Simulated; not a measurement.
`CBC(C)=O` → `B/C(O)=C/C`  (isomerisation)

Program: an electronic-structure code. Geometries: PBE0-D4/def2-TZVP. ΔE: electronic, gas phase. CCSD(T)/CBS is the MP2 limit (def2-TZVPP, def2-QZVPP) plus CCSD(T) − MP2 in def2-TZVPP, frozen cores. Each species was taken in one conformer, which may not be the lowest.

| species | SCS-MP2/def2-TZVPP energy (Eh) |
| --- | --- |
| `CBC(C)=O` | -218.13194 |
| `B/C(O)=C/C` | -218.11418 |

Problem. Work out ΔE.

Solution. ΔE = (-218.11418) − (-218.13194) = 0.01776 Eh = +11.1 kcal/mol. CCSD(T)/CBS gives +10.4 kcal/mol.

Largest T1 diagnostic among the species: 0.017.

In def2-TZVPP, CCSD(T) changes the Hartree–Fock value by −1.1 kcal/mol (the triples alone add −0.3 kcal/mol) and MP2 changes it by −1.4 kcal/mol. From PBE to PBE0 (25 % exact exchange), in def2-TZVPP and without D4, ΔE moves by −1.1 kcal/mol.

Wall times of runs on species here: CCSD(T)/def2-TZVPP single point (2 runs), 2.7 to 3.8 min each. They ran on 4 threads of Arm Neoverse N1 or Arm Neoverse V1. Shared hosts; development build.
